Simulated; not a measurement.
Reactions of C$_{2}$H$_{8}$N$_{2}$, SMILES `CC(N)N`.

Program: an electronic-structure code. Geometries: PBE0-D4/def2-TZVP. ΔE: electronic, gas phase. CCSD(T)/CBS is the MP2 limit (def2-TZVPP, def2-QZVPP) plus CCSD(T) − MP2 in def2-TZVPP, frozen cores. This one scheme is used for every species, atoms too. Functionals use def2-TZVPP. Open shells (•) are unrestricted, without spin–orbit coupling. Spin–orbit coupling would lower the free atoms: a little for C. Bonds to Br are less sure, by a few kJ/mol each and by 10 to 20 or more in all where they break to atoms, as the def2 sets lack core-valence functions. Scalar relativity is left out up to krypton. One conformer a species, not always the lowest.

```tsv
reaction	ωB97M-V (kcal/mol)	CCSD/CBS(def2) (kcal/mol)	CCSD(T)/CBS(def2) (kcal/mol)
`CC(N)N` → `[CH2]` (triplet) + `NCN`	108.1	105.1	107.9
`CC(N)N` + H₂S → `NC(N)S` + CH₄	0.5	1.8	1.0
`CC(N)N` → 2 C• + 8 H• + 2 N•	1055.6	1036.6	1051.0
`CC(N)N` + H₂ → `NCN` + CH₄	-13.0	-13.4	-12.4
`CC(N)N` + H₂ → `CCN` + NH₃	-16.1	-17.3	-16.3
`CC(N)N` + `COB(O)Br` → `COB(Br)OC` + `NCN`	15.7	16.1	16.3
`CC(N)N` → `NCCN`	6.2	6.2	6.3
`CC(N)N` + H₂S → `CC(N)S` + NH₃	-0.8	-0.9	-1.4
`CC(N)N` + `CC1N[SiH2]1` → `C[C@H]1N[Si@H]1C` + `NCN`	-8.7	-8.1	-8.0
```

Largest T1 diagnostic: 0.012, for `CC1N[SiH2]1`.

Wall-clock times of runs on species here: PBE0-D4/def2-TZVP vibrational analysis (14 runs), 0.15 s to 3.5 min each. They ran on 2 to 4 threads of various AMD EPYC, Arm Neoverse and Intel Xeon processors (where recorded), plus one NVIDIA H100 GPU for one of the runs. Some shared hosts and GPUs; development build.
